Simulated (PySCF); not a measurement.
Constitutional and geometric isomers with formula C3H2O. All species are isolated molecules in the gas phase. Strings in code marks are SMILES.

Computed with PySCF 2.14.0 with B3LYP-D3(BJ)/def2-TZVP. All candidates: neutral, multiplicity 1. B3LYP has the VWN-RPA correlation part, as in Gaussian. 

```
Quantity         Result
-------------  --------
LUMO           -2.97 eV
HOMO           -6.66 eV
HOMO–LUMO gap   3.69 eV
```

Task: Identify which member has these values.
(A) `C#CC=O`
(B) `O=c1cc1`
(C) `C=C=C=O`

Result: C, `C=C=C=O`. The others give `C#CC=O`: -2.43 eV, -7.95 eV, 5.52 eV; `O=c1cc1`: -1.45 eV, -6.79 eV, 5.34 eV
